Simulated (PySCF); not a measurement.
Spectrum to structure. Computed with TDDFT B3LYP/def2-SVPD, vertical, gas phase, core orbitals frozen in the response in PySCF. Geometries: GFN2-xTB, one conformer each.

```json
{"state": "S1", "λ (nm)": "188.9", "f": "0.0072"}
{"state": "S2", "λ (nm)": "187.1", "f": "0.031"}
{"state": "S3", "λ (nm)": "178.1", "f": "0.027"}
{"state": "S4", "λ (nm)": "176.0", "f": "0.037"}
{"state": "S5", "λ (nm)": "176.0", "f": "0.042"}
{"state": "S6", "λ (nm)": "172.9", "f": "0.098"}
{"state": "S7", "λ (nm)": "170.8", "f": "0.017"}
{"state": "S8", "λ (nm)": "167.4", "f": "0.038"}
```

Triplets computed (Tamm–Dancoff): 4.57, 6.31, 6.47 eV.

Orbital energies (eV): HOMO-3 -9.04, HOMO-2 -8.20, HOMO-1 -7.90, HOMO -7.49, LUMO -0.28, LUMO+1 0.18, LUMO+2 0.34.

Question: Which structure fits?
A. `C=C[C@H]1CO[SiH2]O1`
B. `C=CS[SiH2]SC`
C. `O=C[C@H]1COC[SiH2]1`

Answer: A. Its S1, at 6.56 eV, is the highest among the candidates; the nearest of the others has S1 at 4.97 eV. S1 is HOMO-1→LUMO (78%), HOMO→LUMO (16%). Löwdin shares by element: HOMO carbon 63% or more, oxygen 11% or more (atoms not listed hold the other 26%); LUMO carbon 55% or more, silicon 8%, oxygen 6% or more (atoms not listed hold the other 31%). At the same level the other candidates give, for their lowest levels:
- `C=CS[SiH2]SC`: 250 nm (f 0.002); 238 nm (f 0.002); 233 nm (f 0.002); 223 nm (f 0.264); 219 nm (f 0.004); T1 3.90 eV; HOMO -6.41, LUMO -0.52 eV
- `O=C[C@H]1COC[SiH2]1`: 291 nm (f 0.000); 226 nm (f 0.017); 204 nm (f 0.007); 197 nm (f 0.002); 190 nm (f 0.044); T1 3.72 eV; HOMO -7.15, LUMO -1.20 eV

Time and hardware: 3 timed runs behind this (TDDFT B3LYP/def2-SVPD; inputs of 14 to 15 atoms) took 26 to 61 s of wall time each, on one thread of various Arm Neoverse and Intel Xeon processors. The hosts were shared with other jobs, which can slow a run.
